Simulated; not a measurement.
The numbers below are computed, except where a source is named.
Initial-state core-level shifts of neutral darmstadtium when its valence configuration changes from [Rn] 5f14 6d9 7s1. Level of theory: scalar-relativistic Kohn-Sham, r2SCAN, spin-polarised, spherical densities, finite nucleus; open shells are filled with parallel spins first (spin-orbit coupling, left out, can overturn this in heavy ions); meta-GGA in the generalised Kohn-Sham scheme; Fermi nuclear charge, rms radius 6.05 fm (estimated from 0.836 A^(1/3) + 0.57 fm) (a radial shooting solver on a logarithmic mesh with Libxc functionals). Shifts are changes of the shell-averaged eigenvalues in eV (positive: less bound); the change of the density at the nucleus, which sets a Mossbauer isomer shift, is in e/bohr^3, on a base of 3.361e+07.

valence                3s       4p       4f       5s  density at nucleus
5f13 6d10 7s1      -9.016   -8.714   -8.798   -8.142                +626
5f14 6d9.5 7s0.5   +0.763   +0.758   +0.756   +0.752                -695
5f14 6d9 7p1       -2.438   -2.447   -2.449   -2.459               -1338
5f14 6d8 7s1 7p1   -3.970   -3.964   -3.963   -3.961                +141
5f14 6d10          +1.513   +1.502   +1.500   +1.491               -1352
5f13 6d9 7s2      -10.918  -10.600  -10.681  -10.007               +2133
5f13 6d9.5 7s1.5   -9.960   -9.650   -9.733   -9.068               +1371
5f14 6d8 7s2       -1.740   -1.727   -1.724   -1.712               +1399
5f12 6d9 7s2 7p1  -24.985  -24.303  -24.472  -23.031               +3202

Timing: 10 timed runs behind this needed 0.34 to 0.37 s of wall time each (median 0.35 s), on one thread (processor not recorded).
